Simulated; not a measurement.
Reactions of C$_{3}$H$_{6}$ClN, SMILES `CC(Cl)C=N`.

Calculated with an electronic-structure code (gas phase, PBE0-D4/def2-TZVP geometries, no zero-point term in ΔE). CCSD(T)/CBS adds triple-zeta CCSD(T) − MP2 to the extrapolated MP2 energy (def2 sets, frozen cores). This one scheme is used for every species. DFT in def2-TZVPP. B3LYP here is the variant with VWN-RPA as its local correlation; programs differ in this. For Se, Ti outer-core shells are correlated without core-valence functions, which leaves a few kJ/mol of doubt a bond. Scalar relativity is left out up to krypton. Each species was taken in one conformer, which may not be the lowest.

```json
{"reaction": "`CC(Cl)C=N` + H₂O → `CC(O)Cl` + `C=N`", "PBE-D4 (kcal/mol)": "10.4", "ωB97X-V (kcal/mol)": "10.5", "CCSD/CBS(def2) (kcal/mol)": "12.7", "B3LYP-D4 (kcal/mol)": "10.4"}
{"reaction": "`CC(Cl)C=N` + HCl → `CC(Cl)Cl` + `C=N`", "PBE-D4 (kcal/mol)": "11.7", "ωB97X-V (kcal/mol)": "12.4", "CCSD/CBS(def2) (kcal/mol)": "12.6", "B3LYP-D4 (kcal/mol)": "12.0"}
{"reaction": "`CC(Cl)C=N` + `O[SiH](S)Cl` → `CO[SiH](S)Cl` + `N=CCCl`", "PBE-D4 (kcal/mol)": "15.4", "ωB97X-V (kcal/mol)": "15.4", "CCSD/CBS(def2) (kcal/mol)": "16.8", "B3LYP-D4 (kcal/mol)": "14.8"}
{"reaction": "`CC(Cl)C=N` + CH₄ → `CC(C)C=N` + HCl", "PBE-D4 (kcal/mol)": "-0.7", "ωB97X-V (kcal/mol)": "-1.5", "CCSD/CBS(def2) (kcal/mol)": "-2.3", "B3LYP-D4 (kcal/mol)": "-0.4"}
{"reaction": "`CC(Cl)C=N` + `NBCl` → `N=CNBCl` + `CCCl`", "PBE-D4 (kcal/mol)": "2.5", "ωB97X-V (kcal/mol)": "3.9", "CCSD/CBS(def2) (kcal/mol)": "5.0", "B3LYP-D4 (kcal/mol)": "2.9"}
{"reaction": "`CC(Cl)C=N` + H₂Se → `N=C[SeH]` + `CCCl`", "PBE-D4 (kcal/mol)": "0.3", "ωB97X-V (kcal/mol)": "3.1", "CCSD/CBS(def2) (kcal/mol)": "3.4", "B3LYP-D4 (kcal/mol)": "1.4"}
{"reaction": "`CC(Cl)C=N` + `[OH][Ti]([F])([F])[SeH]` → `C[O][Ti]([F])([F])[SeH]` + `N=CCCl`", "PBE-D4 (kcal/mol)": "9.9", "ωB97X-V (kcal/mol)": "10.9", "CCSD/CBS(def2) (kcal/mol)": "11.8", "B3LYP-D4 (kcal/mol)": "9.5"}
```

Give the CCSD(T)/CBS values in the same order. (Best estimate.)

The calculation gave: 12.9, 12.5, 17.0, -2.0, 5.0, 3.2, 11.5 kcal/mol.

Largest T1 diagnostic: 0.023, for `[OH][Ti]([F])([F])[SeH]`.

Wall-clock times of runs on species here (2 to 14 atoms): PBE0-D4/def2-TZVPP single point (18 runs), 0.2 to 6.5 s each on 2 to 4 threads, plus one NVIDIA H100 GPU for one of the runs; B3LYP-D4/def2-TZVPP single point (18 runs), 0.25 to 13 s each on 2 to 4 threads, plus one NVIDIA H100 GPU for one of the runs; PBE0-D4/def2-TZVP relaxation (18 runs), 0.65 to 57 s each on 2 to 4 threads, plus one NVIDIA H100 GPU for 3 of the runs; PBE0-D4/def2-TZVP vibrational analysis (14 runs), 0.8 s to 3.3 min each on 2 threads, plus one NVIDIA H100 GPU for one of the runs. They ran on various AMD EPYC and Arm Neoverse processors (where recorded). Some hosts and some GPUs were shared, and the program was a development build.
